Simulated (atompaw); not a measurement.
## Pseudopotential generation for chromium: PAW (atompaw), LDA (PW92), scalar-relativistic.

Input for atompaw 4.2.0.5:

```
Cr 24
LDA-PW scalarrelativistic loggrid 1500 logderivrange -2 5 176
4 4 3 0 0 0
4 0 1
4 1 0
3 2 5
0 0 0
c
c
c
v
c
c
v
v
2
3.00 2.65 2.35 2.50
y
3.2
n
y
0.75
n
y
1
n
custom rrkj gramschmidtortho besselshape
bessel
3.00
3.00
2.75
2.75
1.30
1.30
PWSCFOUT
UPFDX 0.0125d0 UPFXMIN -7.d0 UPFZMESH 24.d0
END
```

Command:

```bash
atompaw < Cr.input > Cr.log
```

Resulting log (summary file):

```
Completed calculations for Cr (AE)

 Exchange-correlation type: LDA, Perdew-Wang correlation

 Radial integration grid is logarithmic
 r0 =   3.4351539E-04 h =   8.2443693E-03   n =      1500 rmax =   8.0000000E+01

 Scalar relativistic calculation

 AEatom converged in  36 iterations
   nz     =  24.00
   delta  =       4.252974440915E-16

 All Electron Orbital energies:
  n  l      occupancy      energy
  1  0      2.0000000E+00 -4.3119490E+02
  2  0      2.0000000E+00 -4.8910683E+01
  3  0      2.0000000E+00 -5.4065624E+00
  4  0      1.0000000E+00 -3.0806667E-01
  2  1      6.0000000E+00 -4.1180838E+01
  3  1      6.0000000E+00 -3.3330709E+00
  4  1      0.0000000E+00 -7.9291264E-02
  3  2      5.0000000E+00 -2.2997103E-01

 Total energy
   Total                    :    -2096.96245713838834

 ---
 Completed calculations for Cr (SC)

 Exchange-correlation type: LDA, Perdew-Wang correlation

 Radial integration grid is logarithmic
 r0 =   3.4351539E-04 h =   8.2443693E-03   n =      1500 rmax =   8.0000000E+01

 Scalar relativistic calculation

 SCatom converged in   3 iterations
   nz     =  24.00
   delta  =       3.044038818137E-17

 Valence Electron Orbital energies:
  n  l      occupancy      energy
   4  0      1.0000000E+00 -3.0806667E-01
   4  1      0.0000000E+00 -7.9291267E-02
   3  2      5.0000000E+00 -2.2997103E-01

 Total energy
   Total                    :    -2096.96245713787994
   Valence                  :     -104.99611980395025

 PAW parameters:
       lmax =            2
         rc =    3.0061424621967801
        irc =         1102
   rc_shape =    2.6564140210048270
    rc_vloc =    2.3668030235843887
    rc_core =    2.5074312765662286
   Vloc: truncated form - Vps(r)=A.sin(qr)/r for r<rc
   Projector type: RRKJ pseudization + Gram-Schmidt ortho.
   Bessel compensation charge shape zeroed at   2.6564E+00

 Number of basis functions     6
 No.   n  nodes  l      Energy         Cp coeff         Occ
  1    4    3    0   -0.3080667E+00  0.1000000E+01  0.1000000E+01
  2  999    4    0    0.3200000E+01  0.4776174E+00  0.0000000E+00
  3    4    2    1   -0.7929127E-01  0.1000000E+01  0.0000000E+00
  4  999    3    1    0.7500000E+00  0.2318517E-01  0.0000000E+00
  5    3    0    2   -0.2299710E+00  0.1000000E+01  0.5000000E+01
  6  999    1    2    0.1000000E+01  0.4681372E-01  0.0000000E+00

 Eigenvalues of overlap operator (in the basis of projectors):
    1        5.55501938E-01
    2        6.09576920E-01
    3        1.28074914E+00
    4        7.58944972E+00
    5        9.40670237E+00
    6        3.20672200E+01

 Orbital leakage outside PAW augmentation regions
   orb  is_core?  %out_of_sphere
   1 0    T           0.00
   2 0    T           0.00
   3 0    T           0.01
   4 0    F          55.88
   2 1    T           0.00
   3 1    T           0.06
   4 1    F          83.68
   3 2    F           8.10

 Summary of PAW energies
   Total valence energy     :   -104.99612136798345
   Smooth energy            :     25.25199321289175
   One center               :   -130.24811458087521
   Smooth kinetic           :     24.44538684055090
   Vloc energy              :      3.26426545744563
   Smooth exch-corr         :     -4.10983424855881
   One-center xc            :    -88.93126354679791
```

The run took about 3.4 s on one core of a shared server CPU.
